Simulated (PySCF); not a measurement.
Species: C₂H₁₁BP₂Si.
Bonds: C1–B2, B2–C3, B2–P4, P4–Si5, Si5–P6. Hydrogens: H7, H8, H9 on C1; H10, H11, H12 on C3; H13 on P4; H14, H15 on Si5; H16, H17 on P6.

Method: PBE0-D3(BJ)/def2-SVP geometry optimisation, gas phase in PySCF.

Question: List the bond lengths, angles and torsions at this level.

Answer: 
```tsv
bond	length (Å)
C1–B2, B2–C3	1.570
B2–P4	1.916
P4–Si5	2.246
Si5–P6	2.269
C1–H7 and 5 like bonds	1.103
P4–H13	1.428
Si5–H14, Si5–H15	1.495
P6–H16, P6–H17	1.430
```

Bonds in one row agree within 0.01 Å and their mean is given. A selection of angles:
```tsv
angle	degrees
B2–C1–H7	114.7
B2–C1–H8	113.6
B2–C1–H9	105.6
H7–C1–H8	109.5
H7–C1–H9	106.3
C1–B2–C3	121.0
C1–B2–P4	120.2
B2–C3–H11	110.4
B2–C3–H12	107.7
H10–C3–H12	107.8
B2–P4–Si5	97.9
B2–P4–H13	101.5
Si5–P4–H13	97.5
P4–Si5–P6	109.7
P4–Si5–H14	108.2
P4–Si5–H15	108.9
P6–Si5–H14	107.9
P6–Si5–H15	113.1
H14–Si5–H15	108.9
Si5–P6–H16	93.2
Si5–P6–H17	96.4
H16–P6–H17	93.9
```

Dihedral angles: C1–B2–P4–Si5 -121° (anticlinal); B2–P4–Si5–P6 43° (synclinal). The mirror-image conformer, all signs reversed, is as good.

P6 (three-coordinate phosphorus) is pyramidal (angles 96.4°, 93.9° and 93.2°, sum 283.5°, 0.85 Å off the plane of its three neighbours). Si5 (SiH2 silicon) is distorted tetrahedral (angles from 107.9° to 113.1°). P4 (three-coordinate phosphorus) is pyramidal (angles 101.5°, 97.9° and 97.5°, sum 296.9°, 0.85 Å off the plane of its three neighbours). The 2 P–Si bonds span 2.246 Å (P4–Si5, drawn single) to 2.269 Å (Si5–P6, drawn single), a spread of 0.023 Å. Of the pairs four or more bonds apart, Si5···H10 is among the closest relative to their van der Waals radii: 3.29 Å, 100 % of the sum of Bondi's values. B2 (three-coordinate boron) is planar (angles 121.0°, 120.2° and 118.7°, sum 360.0°, 0.00 Å off the plane of its three neighbours).

Point group: C1 (no symmetry element, even within 0.4 Å). No PBE0-D3(BJ)/def2-SVP frequencies stand behind this structure, so it isn't proved a minimum. The numbers are those of one conformer (C1–B2–P4–Si5 -121°, B2–P4–Si5–P6 43°, P4–Si5–P6–H 70° and 165°).

Cost: the PBE0-D3(BJ)/def2-SVP geometry optimisation behind this (17 atoms in its input) took 85 s of wall time on one thread (processor not recorded).
